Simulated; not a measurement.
Rn33+, configuration [Kr] 4d10 4f7 (the NIST ground configuration). All-electron calculation, Dirac Kohn-Sham, relativistic LDA (MacDonald-Vosko exchange, VWN5 correlation), spin-unpolarised, spherical densities, finite nucleus; open shells fill j = l - 1/2 first; Fermi nuclear charge, rms radius 5.6915 fm. Program: a radial shooting solver on a logarithmic mesh with Libxc functionals.

Normalised radial functions P(r) = r R(r) (large component), r in bohr:

r,4p3/2,4f7/2
0.0007413,0.0029,0.0000
0.0009499,0.0046,0.0000
0.001208,0.0071,0.0000
0.001535,0.0111,0.0000
0.001967,0.0174,0.0000
0.002501,0.0268,0.0000
0.003179,0.0410,0.0000
0.004074,0.0631,0.0000
0.005179,0.0948,0.0000
0.006584,0.1405,0.0001
0.00837,0.2046,0.0001
0.01073,0.2946,0.0003
0.01363,0.4066,0.0008
0.01733,0.5392,0.0019
0.02221,0.6819,0.0046
0.02824,0.7917,0.0105
0.0359,0.8190,0.0235
0.046,0.6872,0.0519
0.05848,0.3472,0.1067
0.07434,-0.1905,0.2080
0.09526,-0.8023,0.3876
0.1211,-1.1549,0.6544
0.154,-0.9566,1.0083
0.1973,-0.0831,1.4057
0.2508,1.0535,1.7004
0.3188,1.8323,1.7667
0.4086,1.8194,1.5228
0.5194,1.1993,1.0593
0.6603,0.5241,0.5611
0.8461,0.1348,0.2006
1.076,0.0199,0.0465

4p3/2: eigenvalue -1810.3 eV, 2 radial nodes at r = 0.0688, 0.201 bohr, <r> = 0.373 bohr, 90 % of the charge inside 0.536 bohr. 4f7/2: eigenvalue -1275.8 eV, 0 radial nodes, <r> = 0.357 bohr, 90 % of the charge inside 0.539 bohr.

Run time: the run behind this needed 0.12 s of wall time on one thread (processor not recorded).
